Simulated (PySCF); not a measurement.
**33S chemical shifts**

PySCF calculation with geometry: GFN2-xTB and shielding tensors at PBE0/pcSseg-1 (GIAO); isolated molecule, no relativistic terms, a single conformation, rapidly exchanging positions averaged.

Shieldings were converted by a linear fit to measured shifts: 33S: δ = 158.28 − 0.937σ (rms 33.3 ppm, 20 shifts vs sulfate, solution or neat liquid). Occasional misses reach two or three times the rms, and more in compound classes unlike the fitted ones.

**Question.** Give the 33S shifts of `C#C/C(CC)=C(\C)S[SiH3]`.

**Answer.** 
```tsv
compound	environment	δ (ppm)
C#C/C(CC)=C(\C)S[SiH3]	sulfur bonded to C, Si	-406
```

**Question.** Order these by 33S shift, lowest first.
A. COC[Si@H]1CS[SiH2]1
B. CCC[SiH2]c1cccs1
C. C#C/C(CC)=C(/C)S[SiH3]
D. OC/C=C\[SiH2]S[SiH3]
E. CSc1ccc(C=O)pc1

**Answer.** D (-610 ppm, sulfur bonded to 2 Si), A (-466 ppm, sulfur bonded to C, Si, in a 4-membered ring), C (-398 ppm, sulfur bonded to C, Si), E (-271 ppm, sulfide sulfur), B (-70 ppm, aromatic ring sulfur).

Time and hardware: 6 timed runs behind this (PBE0/pcSseg-1 NMR shielding; inputs of 17 to 21 atoms) took 49 s to 1.9 min of wall time each (median 73 s), on one thread of Arm Neoverse N1 or Arm Neoverse V1 (where recorded). Some hosts were shared with other jobs.
